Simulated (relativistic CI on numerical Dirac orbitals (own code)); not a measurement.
Pa³⁺: 6p photoemission

Computed with this model: Dirac-Coulomb-Breit CI, KLI orbitals optimised for each configuration, model QED, multiplet model of photoemission in the sudden approximation, unscaled Slater integrals; configurations [Rn] 5f2 → [Xe] 4f14 5d10 5f2 6s2 6p5; 300 K; Lorentzian 0.56 eV and Gaussian 0.5 eV FWHM. Energies are those of the free ion, without screening or charge transfer. The energies are binding energies and can lie tens of eV above those of solids. S is read from ⟨S²⟩ = S(S + 1).

Computed curve for free ion, scaled to 100 at the maximum (points under 2 are left out and the grid is thinned):

```json
{"Energy (eV)": "42.6", "Intensity": "2.1"}
{"Energy (eV)": "42.8", "Intensity": "2.4"}
{"Energy (eV)": "43.1", "Intensity": "3.1"}
{"Energy (eV)": "43.3", "Intensity": "3.7"}
{"Energy (eV)": "43.6", "Intensity": "5.3"}
{"Energy (eV)": "43.8", "Intensity": "7.1"}
{"Energy (eV)": "44.0", "Intensity": "10.4"}
{"Energy (eV)": "44.3", "Intensity": "20.9"}
{"Energy (eV)": "44.5", "Intensity": "32.1"}
{"Energy (eV)": "44.8", "Intensity": "44.8"}
{"Energy (eV)": "45.0", "Intensity": "45.9"}
{"Energy (eV)": "45.2", "Intensity": "44.2"}
{"Energy (eV)": "45.5", "Intensity": "44.5"}
{"Energy (eV)": "45.7", "Intensity": "55.0"}
{"Energy (eV)": "45.9", "Intensity": "75.3"}
{"Energy (eV)": "46.2", "Intensity": "99.5"}
{"Energy (eV)": "46.4", "Intensity": "96.4"}
{"Energy (eV)": "46.7", "Intensity": "69.2"}
{"Energy (eV)": "46.9", "Intensity": "49.0"}
{"Energy (eV)": "47.1", "Intensity": "36.8"}
{"Energy (eV)": "47.4", "Intensity": "31.5"}
{"Energy (eV)": "47.6", "Intensity": "28.6"}
{"Energy (eV)": "47.9", "Intensity": "19.7"}
{"Energy (eV)": "48.1", "Intensity": "14.8"}
{"Energy (eV)": "48.3", "Intensity": "12.3"}
{"Energy (eV)": "48.6", "Intensity": "11.7"}
{"Energy (eV)": "48.8", "Intensity": "11.2"}
{"Energy (eV)": "49.1", "Intensity": "8.6"}
{"Energy (eV)": "49.3", "Intensity": "7.1"}
{"Energy (eV)": "49.5", "Intensity": "6.1"}
{"Energy (eV)": "49.8", "Intensity": "4.6"}
{"Energy (eV)": "50.0", "Intensity": "3.5"}
{"Energy (eV)": "50.2", "Intensity": "2.8"}
{"Energy (eV)": "50.5", "Intensity": "2.2"}
{"Energy (eV)": "53.0", "Intensity": "2.1"}
{"Energy (eV)": "53.3", "Intensity": "2.6"}
{"Energy (eV)": "53.5", "Intensity": "3.2"}
{"Energy (eV)": "53.7", "Intensity": "4.0"}
{"Energy (eV)": "54.0", "Intensity": "6.3"}
{"Energy (eV)": "54.2", "Intensity": "9.4"}
{"Energy (eV)": "54.5", "Intensity": "20.4"}
{"Energy (eV)": "54.7", "Intensity": "34.7"}
{"Energy (eV)": "54.9", "Intensity": "49.3"}
{"Energy (eV)": "55.2", "Intensity": "47.5"}
{"Energy (eV)": "55.4", "Intensity": "32.9"}
{"Energy (eV)": "55.7", "Intensity": "17.0"}
{"Energy (eV)": "55.9", "Intensity": "12.8"}
{"Energy (eV)": "56.1", "Intensity": "11.1"}
{"Energy (eV)": "56.4", "Intensity": "12.0"}
{"Energy (eV)": "56.6", "Intensity": "15.3"}
{"Energy (eV)": "56.8", "Intensity": "20.7"}
{"Energy (eV)": "57.1", "Intensity": "31.9"}
{"Energy (eV)": "57.3", "Intensity": "35.3"}
{"Energy (eV)": "57.6", "Intensity": "26.7"}
{"Energy (eV)": "57.8", "Intensity": "18.5"}
{"Energy (eV)": "58.0", "Intensity": "12.2"}
{"Energy (eV)": "58.3", "Intensity": "6.3"}
{"Energy (eV)": "58.5", "Intensity": "4.3"}
{"Energy (eV)": "58.8", "Intensity": "2.7"}
{"Energy (eV)": "59.0", "Intensity": "2.2"}
```

The ground state has S = 0.95, and the centroid lies at 49.44 eV.
